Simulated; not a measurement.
Species: the barium ion Ba22+. Configuration: [Ar] 3d8 4s2 4p4 4d2 (not the ground configuration). Method: scalar-relativistic Kohn-Sham, BLYP, spin-unpolarised, spherical densities, finite nucleus; Fermi nuclear charge, rms radius 4.8378 fm; computed with a radial shooting solver on a logarithmic mesh with Libxc functionals.

Radial electron density D(r) = 4 pi r^2 rho(r):

| r (bohr) | D(r) (e/bohr) |
|---|---|
| 0.002114 | 8.375 |
| 0.002709 | 12.32 |
| 0.003472 | 17.78 |
| 0.004413 | 24.78 |
| 0.005656 | 33.90 |
| 0.007247 | 44.60 |
| 0.009213 | 55.54 |
| 0.01181 | 65.64 |
| 0.01513 | 72.14 |
| 0.01923 | 73.22 |
| 0.02465 | 69.39 |
| 0.03158 | 64.81 |
| 0.04015 | 66.14 |
| 0.05145 | 77.01 |
| 0.06593 | 91.06 |
| 0.08382 | 93.94 |
| 0.1074 | 79.84 |
| 0.1376 | 64.13 |
| 0.175 | 65.74 |
| 0.2242 | 73.66 |
| 0.2873 | 60.37 |
| 0.3653 | 34.23 |
| 0.4681 | 21.73 |
| 0.5998 | 19.75 |
| 0.7625 | 11.79 |
| 0.9771 | 3.182 |
| 1.252 | 0.3408 |
| 1.592 | 0.01414 |
| 2.04 | 0.0001344 |

D(r) has 3 maxima, at r = 0.0179, 0.0774, 0.224 bohr, and minima at 0.0345, 0.152 bohr, inside which lie 1.97, 11.13 electrons.

The run behind this needed 0.13 s of wall time on one thread (processor not recorded).
